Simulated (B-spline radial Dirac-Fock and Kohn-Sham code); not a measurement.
## Np: scattering cross sections and density moments

System: neutral neptunium, [Rn] 5f3 6d2 7s2 (an excited configuration).

The computed values come from a B-spline atomic structure program: Dirac-Fock orbitals of the configuration average with a finite nucleus.

```
Sum of ⟨r⟩                          : 59.67 bohr
Sum of ⟨r²⟩                         : 107.6 bohr²
Sum of ⟨1/r⟩                        : 801.89 per bohr
Langevin diamagnetic susceptibility : -85.2 × 10⁻⁶ cm³/mol
Lamb shielding (α²/3)Σ⟨1/r⟩         : 14230 ppm
```

Coherent scattering is the Thomson cross section weighted by f₀², without anomalous dispersion; incoherent scattering is Klein-Nishina weighted by S. The Lamb formula is the non-relativistic shielding expression. Electron correlation is left out.

```
hν (keV)  coherent (b)  incoherent (b)  incoherent per electron (b)
       1          5481           1.746                       0.0188
       2          4957           4.193                       0.0451
  8.0478          2639           15.11                        0.162
      10          2221           17.61                        0.189
 17.4793          1277           24.74                        0.266
      30         642.9           31.23                        0.336
     200         30.73           34.64                        0.373
    1000         1.514           19.40                        0.209
```

Incoherent scattering overtakes coherent scattering between 30 and 200 keV.
